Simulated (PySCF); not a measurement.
A side-by-side comparison of computed properties.

First species: C6H11BO2.
Z-matrix (Å and degrees, PBE0-D3(BJ)/def2-SVP geometry), rows numbered from 1:
```
C 
C   1  1.3386
C   2  1.5018  1  121.39
C   2  1.5097  1  123.02  3  -179.83
C   4  1.5204  2  115.13  1     8.07
O   5  1.4113  4  111.45  2  -179.86
B   6  1.3574  5  120.09  4    30.54
O   7  1.3584  6  122.75  5    -1.38
C   8  1.4093  7  120.65  6    -1.75
H   1  1.0918  2  123.08  3  -179.63
H   1  1.0931  2  120.54  3     0.55
H   3  1.1025  2  111.11  1  -129.40
H   3  1.0985  2  111.39  1    -8.52
H   3  1.1027  2  111.58  1   111.73
H   4  1.1077  2  107.32  1   127.07
H   5  1.1007  4  110.68  2    59.96
H   5  1.1046  4  110.27  2   -58.74
H   7  1.2049  6  118.67  5   178.81
H   9  1.1053  4  109.37  2    57.33
H   9  1.1004  4  111.00  2   -60.94
```

Second species: fac-Mo(dien)(CO)3, C7H13MoN3O3 (singlet state).
Structure used (PBE0-D3(BJ)/def2-SVP), in Å, numbered top down from 1:
```
atom  x, y, z in Å
Mo1   -1.1105   -0.4672   -0.4602
N2    -0.6922    1.8334   -0.5721
C3     0.5688    1.9487   -1.3040
C4     1.6608    1.1861   -0.5697
N5     1.2276   -0.1530   -0.1397
C6     1.6397   -0.5229    1.2229
C7     0.5556   -1.2727    1.9789
N8    -0.7152   -0.5613    1.8445
H9    -0.6709    2.3823    0.2881
H10   -1.4686    2.1881   -1.1272
H11    0.4092    1.5196   -2.3032
H12    0.8989    2.9962   -1.4397
H13    1.9372    1.7538    0.3340
H14    2.5690    1.1470   -1.1950
H15    1.5354   -0.8573   -0.8067
H16    2.5744   -1.1096    1.2318
H17    1.8603    0.4101    1.7675
H18    0.8770   -1.3953    3.0306
H19    0.4181   -2.2775    1.5548
H20   -0.7123    0.3025    2.3881
H21   -1.4880   -1.1252    2.1929
C22   -1.1803   -0.5215   -2.3865
O23   -1.1973   -0.5600   -3.5543
C24   -3.0400   -0.4727   -0.4750
O25   -4.2062   -0.4621   -0.4696
C26   -1.1903   -2.3935   -0.4934
O27   -1.2126   -3.5616   -0.5173
```

Levels: CAM-B3LYP/def2-SVPD for HOMO energy, LUMO energy, HOMO–LUMO gap and static isotropic polarisability; TDDFT CAM-B3LYP/def2-SVPD for lowest singlet excitation; TDA CAM-B3LYP/def2-SVPD for lowest triplet excitation (Tamm–Dancoff). Geometries: PBE0-D3(BJ)/def2-SVP. Each structure is a single optimised conformer of the isolated species (atoms past krypton carry core potentials, spin–orbit coupling is left out). Electronic properties by PySCF.

Values for the first species:

```
HOMO energy                              : -8.87 eV
LUMO energy                              : 0.93 eV
HOMO–LUMO gap                            : 9.80 eV
Lowest singlet excitation                : 7.08 eV
Lowest triplet excitation (Tamm–Dancoff) : 4.30 eV
Static isotropic polarisability          : 88.8 au
```

Q: Estimate the same properties for the second species, and the change in each.

A: 
```json
{"property": "HOMO energy", "first": "-8.87 eV", "second": "-5.87 eV", "second less first": "+3.00 eV"}
{"property": "LUMO energy", "first": "0.93 eV", "second": "0.03 eV", "second less first": "-0.90 eV"}
{"property": "HOMO–LUMO gap", "first": "9.80 eV", "second": "5.90 eV", "second less first": "-3.90 eV"}
{"property": "lowest singlet excitation", "first": "7.08 eV", "second": "3.17 eV", "second less first": "-3.91 eV"}
{"property": "lowest triplet excitation (Tamm–Dancoff)", "first": "4.30 eV", "second": "2.83 eV", "second less first": "-1.47 eV"}
{"property": "static isotropic polarisability", "first": "88.8 au", "second": "159.6 au", "second less first": "+70.8 au"}
```

On the first: The vertical singlet–triplet gap S1 − T1 is 2.78 eV (TDDFT singlet less Tamm–Dancoff triplet; S1: HOMO→LUMO, weight 0.81; T1: HOMO→LUMO+1, weight 0.52, beside HOMO→LUMO, weight 0.29). The 10 singlets span 7.08 to 8.33 eV, and their oscillator strengths add up to 0.48.

On the second: The vertical singlet–triplet gap S1 − T1 is 0.34 eV (TDDFT singlet less Tamm–Dancoff triplet). The polarisability is 23.65 Å³ as a volume (1 au = 0.148185 Å³). Atoms past krypton carry effective core potentials; spin–orbit coupling is left out.

Of two timed runs behind this (TDDFT CAM-B3LYP/def2-SVPD; inputs of 20 to 27 atoms), the shorter took 3.4 min of wall time and the longer 14 min, on 1 to 2 threads of Intel Xeon 6975P-C or Intel Xeon at 2.5 GHz. The hosts were shared, so the times are rough.
